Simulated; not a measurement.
Results of a calculation; reference values are marked as such.
Np, configuration [Rn] 5f4 6d1 7s1 6f1 (not the ground configuration).

Code: a radial shooting solver on a logarithmic mesh with Libxc functionals. Model: scalar-relativistic Kohn-Sham, PBE, spin-polarised, spherical densities, finite nucleus; open shells are filled with parallel spins first (spin-orbit coupling, left out, can overturn this in heavy ions); Fermi nuclear charge, rms radius 5.7436 fm.

Energy parts (eV):
| part | energy |
|---|---|
| total | -782278.52 |
| kinetic | 922886.46 |
| electron-nucleus | -1982374.78 |
| Hartree | 290296.72 |
| exchange-correlation | -13086.92 |

Orbitals (lengths in bohr, moments of r in powers of bohr; <r^-3> diverges for s and p1/2; r(90%) holds 90 % of the orbital's charge):
| orbital | occ. | eigenvalue (eV) | <r> | <r^-3> | <r^4> | r(90%) |
|---|---|---|---|---|---|---|
| 1s up | 1 | -119028.7 | 0.01344 | - | 1.850e-07 | 0.0249 |
| 1s down | 1 | -119028.7 | 0.01344 | - | 1.850e-07 | 0.0249 |
| 2s up | 1 | -22354.78 | 0.05640 | - | 0.00002520 | 0.0882 |
| 2s down | 1 | -22354.75 | 0.05640 | - | 0.00002520 | 0.0882 |
| 2p up | 3 | -18516.86 | 0.05269 | 49730 | 0.00002316 | 0.0862 |
| 2p down | 3 | -18516.83 | 0.05269 | 49730 | 0.00002316 | 0.0862 |
| 3s up | 1 | -5668.958 | 0.1455 | - | 0.0008881 | 0.214 |
| 3s down | 1 | -5668.575 | 0.1455 | - | 0.0008880 | 0.214 |
| 3p up | 3 | -4605.748 | 0.1500 | 12110 | 0.001067 | 0.224 |
| 3p down | 3 | -4605.349 | 0.1500 | 12110 | 0.001067 | 0.224 |
| 3d up | 5 | -3695.209 | 0.1365 | 1333 | 0.0008248 | 0.211 |
| 3d down | 5 | -3694.893 | 0.1365 | 1334 | 0.0008247 | 0.211 |
| 4s up | 1 | -1457.961 | 0.3148 | - | 0.01785 | 0.450 |
| 4s down | 1 | -1457.700 | 0.3148 | - | 0.01785 | 0.450 |
| 4p up | 3 | -1110.557 | 0.3394 | 3203 | 0.02489 | 0.490 |
| 4p down | 3 | -1110.338 | 0.3394 | 3202 | 0.02489 | 0.490 |
| 4d up | 5 | -765.1289 | 0.3520 | 322.0 | 0.03121 | 0.520 |
| 4d down | 5 | -764.8881 | 0.3520 | 322.0 | 0.03118 | 0.520 |
| 4f up | 7 | -401.0030 | 0.3474 | 72.28 | 0.03541 | 0.538 |
| 4f down | 7 | -400.6247 | 0.3473 | 72.27 | 0.03532 | 0.537 |
| 5s up | 1 | -329.9980 | 0.6536 | - | 0.3190 | 0.922 |
| 5s down | 1 | -328.7087 | 0.6525 | - | 0.3166 | 0.920 |
| 5p up | 3 | -222.1764 | 0.7362 | 764.1 | 0.5273 | 1.05 |
| 5p down | 3 | -220.4596 | 0.7345 | 769.5 | 0.5225 | 1.04 |
| 5d up | 5 | -109.6810 | 0.8627 | 62.79 | 1.077 | 1.25 |
| 5d down | 5 | -107.5070 | 0.8601 | 63.42 | 1.067 | 1.25 |
| 5f up | 4 | -9.4294 | 1.390 | 6.217 | 13.00 | 2.26 |
| 5f down | 0 | -6.9652 | 1.407 | 6.185 | 14.36 | 2.30 |
| 6s up | 1 | -55.0333 | 1.436 | - | 7.603 | 2.04 |
| 6s down | 1 | -52.5340 | 1.440 | - | 7.705 | 2.05 |
| 6p up | 3 | -29.0802 | 1.774 | 123.5 | 18.75 | 2.56 |
| 6p down | 3 | -26.8506 | 1.783 | 121.1 | 19.20 | 2.57 |
| 6d up | 1 | -6.6594 | 2.872 | 4.618 | 159.8 | 4.39 |
| 6d down | 0 | -4.8148 | 2.919 | 4.397 | 173.6 | 4.46 |
| 6f up | 1 | -0.4677 | 16.06 | 0.003614 | 110200 | 22.4 |
| 7s up | 1 | -8.1096 | 3.650 | - | 328.3 | 5.25 |

The highest occupied level is 6f up at -0.468 eV. The configuration is held as typed, so some empty levels lie below it. Summed over all electrons, <r^2> = 360.1 bohr^2, which gives a Langevin (diamagnetic) susceptibility term of -285 x 10^-6 cm^3/mol.

Run time: the calculation behind this took 0.57 s of wall time on one thread (processor not recorded).
